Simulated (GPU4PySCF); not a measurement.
Cr(Bz)2 (C12H12Cr), SMILES [Cr].c1ccccc1.c1ccccc1 (of its parts, which are bonded in the computed structure), neutral, multiplicity 1.

Coordinates come from a r2SCAN-D4/def2-TZVP optimisation. The multiplicity is an assumed one; other spin states were not compared. The isomer is the one that the SMILES or the coordinates give; other isomers of the formula were not compared.

Vertical ionisation energy (IE) and electron affinity (EA) in eV. Rows of orbital energies are one-electron estimates. Where ΔSCF, EOM or ADC give a negative EA the extra electron is unbound and the value depends on the basis.

| level | IE | EA |
|---|---|---|
| −ε(HOMO), −ε(LUMO), CAM-B3LYP/def2-TZVPD (GPU4PySCF) | 6.05 | -0.77 |
| −ε(HOMO), −ε(LUMO), PBE/def2-TZVPD (GPU4PySCF) | ? | ? |

Task: Fill in the missing entries. (The exact figures need the calculation; the answer reports its results.)

Result: 
- −ε(HOMO), −ε(LUMO), PBE/def2-TZVPD (GPU4PySCF), IE: 3.04
- −ε(HOMO), −ε(LUMO), PBE/def2-TZVPD (GPU4PySCF), EA: 1.03
